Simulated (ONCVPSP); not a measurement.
**PBE ONCV dataset for Ir (Z = 77), scalar-relativistic all-electron reference.**

The input file (ONCVPSP 4.0.1):

```
# ATOM AND REFERENCE CONFIGURATION
# atsym  z   nc   nv     iexc    psfile
  Ir 77.00   11    4        4      upf
#
#   n    l    f
    1    0    2.00
    2    0    2.00
    2    1    6.00
    3    0    2.00
    3    1    6.00
    3    2   10.00
    4    0    2.00
    4    1    6.00
    4    2   10.00
    4    3   14.00
    5    0    2.00
    5    1    6.00
    5    2    7.00
    6    0    1.75
    6    1    0.25
#
# PSEUDOPOTENTIAL AND OPTIMIZATION
# lmax
    2
#
#   l,   rc,      ep,       ncon, nbas, qcut
    0    2.10    0.00    4    8    2.40
    1    1.65    0.00    3    7    8.90
    2    1.45    0.00    4    8    6.90
#
# LOCAL POTENTIAL
# lloc, lpopt,  rc(5),   dvloc0
    4    5    1.45    6.00
#
# VANDERBILT-KLEINMAN-BYLANDER PROJECTORs
# l, nproj, debl
    0    2    3.80
    1    2    1.50
    2    1    1.90
#
# MODEL CORE CHARGE
# icmod, fcfact, rcfact
    0    0.00    0.00
#
# LOG DERIVATIVE ANALYSIS
# epsh1, epsh2, depsh
   -4.00    5.00    0.02
#
# OUTPUT GRID
# rlmax, drl
    6.00    0.01
#
# TEST CONFIGURATIONS
# ncnf
    4
# nvcnf
#   n    l    f
    4
    5    1    6.00
    5    2    7.00
    6    0    2.00
    6    1    0.00
#
    4
    5    1    6.00
    5    2    7.00
    6    0    1.00
    6    1    0.00
#
    4
    5    1    6.00
    5    2    7.00
    6    0    0.00
    6    1    0.00
#
    4
    5    1    6.00
    5    2    6.00
    6    0    0.00
    6    1    0.00
#
```

Command:

```bash
oncvpsp.x < Ir.dat > Ir.out
```

Output (shortened: citation, most of the input echo, consistency checks and plot data are left out):

```
ONCVPSP  (Optimized Norm-Conservinng Vanderbilt PSeudopotential)
scalar-relativistic version 4.0.1

#   n    l    f        energy (Ha)
    1    0    2.00    -2.7980670E+03
    2    0    2.00    -4.8948448E+02
    2    1    6.00    -4.2518026E+02
    3    0    2.00    -1.1450156E+02
    3    1    6.00    -9.5702307E+01
    3    2   10.00    -7.5028995E+01
    4    0    2.00    -2.4442081E+01
    4    1    6.00    -1.8277854E+01
    4    2   10.00    -1.0712303E+01
    4    3   14.00    -2.3042289E+00
    5    0    2.00    -3.6198045E+00
    5    1    6.00    -2.0291673E+00
    5    2    7.00    -2.8051541E-01
    6    0    1.75    -2.4595795E-01
    6    1    0.25    -5.4532640E-02

Reference configufation results
  iterations    30
  all-electron total energy (Ha)   -1.78275022D+04

Begin loop to  construct optimized pseudo wave functions
and semi-local pseudopoentials for all angular momenta

   Wellstate for l =  0  n =  8
     eigenvalue =   3.5540
     asymptotic potential =   4.0540
     half-point radius =  3.3859

Calculating optimized projector #   1

 for l=   0

    Fraction of norm inside rc  0.228497
    Optimizing pswf for qcut=   2.39 a_B^-1,  ecut=   2.86 Ha
    Residual kinetic energy error=  7.15D-03 Ha

    Energy error per electron        Cutoff
         Ha          eV             Ha
         0.01000     0.27211        2.60
         0.00100     0.02721        7.49
         0.00010     0.00272       24.68
         0.00001     0.00027       32.73

Calculating optimized projector #   2

 for l=   0

    Fraction of norm inside rc  0.128560
    Optimizing pswf for qcut=   2.39 a_B^-1,  ecut=   2.86 Ha
    Residual kinetic energy error=  3.86D-01 Ha

    Energy error per electron        Cutoff
         Ha          eV             Ha
         0.01000     0.27211       12.39
         0.00100     0.02721       33.83
         0.00010     0.00272       53.82
         0.00001     0.00027       73.10

Calculating optimized projector #   1

 for l=   1

    Fraction of norm inside rc  0.901967
    Optimizing pswf for qcut=   8.91 a_B^-1,  ecut=  39.67 Ha
    Residual kinetic energy error=  3.02D-07 Ha

    Energy error per electron        Cutoff
         Ha          eV             Ha
         0.01000     0.27211       10.77
         0.00100     0.02721       23.51
         0.00010     0.00272       29.40
         0.00001     0.00027       33.60

Calculating optimized projector #   2

 for l=   1

    Fraction of norm inside rc  0.021079
    Optimizing pswf for qcut=   8.91 a_B^-1,  ecut=  39.67 Ha
    Residual kinetic energy error=  4.24D-08 Ha

    Energy error per electron        Cutoff
         Ha          eV             Ha
         0.01000     0.27211        7.00
         0.00100     0.02721       10.83
         0.00010     0.00272       24.46
         0.00001     0.00027       30.48

Calculating optimized projector #   1

 for l=   2

    Fraction of norm inside rc  0.424585
    Optimizing pswf for qcut=   6.90 a_B^-1,  ecut=  23.80 Ha
    Residual kinetic energy error=  2.15D-05 Ha

    Energy error per electron        Cutoff
         Ha          eV             Ha
         0.01000     0.27211       13.80
         0.00100     0.02721       17.69
         0.00010     0.00272       20.91
         0.00001     0.00027       47.51

Construct Vanderbilt / Kleinmman-Bylander projectors

B matrix Hermiticity error, ll=   0
   1   2   -2.7604E-04

  Orthonormal projector coefficients  6.8846E+00  1.3246E+00

B matrix Hermiticity error, ll=   1
   1   2    1.6326E-04

  Orthonormal projector coefficients  2.8208E+00 -1.9146E+00

Pseudoatom total energy  -75.729281

Diagnostic tests using Vanderbilt-Kleinman-Bylander pseudopotentials
  1 or more projectors used as specified by nproj input data

   l    rcore       rmatch      e in        delta e   norm test  slope test

   0   2.1027923   2.1666377  -0.2459580  -0.0000003   1.0000181   1.0000085
   0   2.1027923   2.1666377   3.5540420   0.0000324   1.0001656   1.0001656

   1   1.6553017   1.7055602  -2.0291673   0.0000038   1.0002003   1.0002084
   1   1.6553017   1.7055602  -0.0545326   0.0000031   1.0000707   1.0000555

   2   1.4511810   1.4952420  -0.2805154   0.0000043   1.0000047   1.0000172

 Testing for bound ghosts
   n   l    E NL Schr. Eq   E Basis Diag.   E Cutoff

   1   0       -0.245958       -0.238698     58.77

   2   1       -2.029164       -2.029158     81.74
   3   1       -0.054530        0.083465     81.74

   3   2       -0.280511       -0.270148    122.18

 Testing for highly-localized positive-energy ghosts
       l    <radius>/rc     E Basis Diag.   E Cutoff

       0        0.814627        2.165156     58.77  WARNING - GHOST(+)

Test configuration 0

   n   l     f        eae           eps        diff
   1   0  2.0000-2798.06701617
   2   0  2.0000 -489.48448491
   2   1  6.0000 -425.18026073
   3   0  2.0000 -114.50155688
   3   1  6.0000  -95.70230684
   3   2 10.0000  -75.02899496
   4   0  2.0000  -24.44208086
   4   1  6.0000  -18.27785411
   4   2 10.0000  -10.71230317
   4   3 14.0000   -2.30422889
   5   0  2.0000   -3.61980447
   5   1  6.0000   -2.02916732   -2.02916353    3.79D-06
   5   2  7.0000   -0.28051541   -0.28051106    4.35D-06
   6   0  1.7500   -0.24595795   -0.24595821   -2.55D-07
   6   1  0.2500   -0.05453264   -0.05452955    3.09D-06

    Total energies and differences
      AE_ref= -1.78275022D+04  AE_tst= -1.78275022D+04  dif=  0.00D+00
      PS_ref= -7.57292808D+01  PS_tst= -7.57292808D+01  dif=  7.11D-14
      PSP excitation error= -7.11D-14

Test configuration 1

   n   l     f        eae           eps        diff
   1   0  2.0000-2798.04809588
   2   0  2.0000 -489.46589911
   2   1  6.0000 -425.16167727
   3   0  2.0000 -114.48286607
   3   1  6.0000  -95.68361679
   3   2 10.0000  -75.01033426
   4   0  2.0000  -24.42333224
   4   1  6.0000  -18.25911217
   4   2 10.0000  -10.69358011
   4   3 14.0000   -2.28550074
   5   0  2.0000   -3.60091853
   5   1  6.0000   -2.01014307   -2.01082394   -6.81D-04
   5   2  7.0000   -0.26266829   -0.26283122   -1.63D-04
   6   0  2.0000   -0.23267220   -0.23257724    9.50D-05

    Total energies and differences
      AE_ref= -1.78275022D+04  AE_tst= -1.78275495D+04  dif= -4.74D-02
      PS_ref= -7.57292808D+01  PS_tst= -7.57766485D+01  dif= -4.74D-02
      PSP excitation error=  2.44D-06

Test configuration 2

   n   l     f        eae           eps        diff
   1   0  2.0000-2798.35470907
   2   0  2.0000 -489.77016094
   2   1  6.0000 -425.46599407
   3   0  2.0000 -114.78754322
   3   1  6.0000  -95.98829847
   3   2 10.0000  -75.31483082
   4   0  2.0000  -24.72827796
   4   1  6.0000  -18.56402584
   4   2 10.0000  -10.99838306
   4   3 14.0000   -2.59031417
   5   0  2.0000   -3.90655020
   5   1  6.0000   -2.31690693   -2.31496281    1.94D-03
   5   2  7.0000   -0.56312981   -0.56258119    5.49D-04
   6   0  1.0000   -0.49856597   -0.49891668   -3.51D-04

    Total energies and differences
      AE_ref= -1.78275022D+04  AE_tst= -1.78271865D+04  dif=  3.16D-01
      PS_ref= -7.57292808D+01  PS_tst= -7.54133347D+01  dif=  3.16D-01
      PSP excitation error= -2.35D-04

Test configuration 3

psatom: WARNING lschvkbb convergence error n,l,iter=   3   1   4
ea(ii),et,emin,emax -5.887326E-02 -6.476058E-02 -6.476058E-02 -6.476058E-02
run_config: WARNING for fully non-local PS atom, stg. 1
 WARNING no output for configuration 4

Test configuration 4

psatom: WARNING lschvkbb convergence error n,l,iter=   3   1   3
ea(ii),et,emin,emax -5.452955E-02 -5.998250E-02 -5.998250E-02 -5.998250E-02
run_config: WARNING for fully non-local PS atom, stg. 1
 WARNING no output for configuration 5
```

The run took about 4.4 s on one core of a shared server CPU.
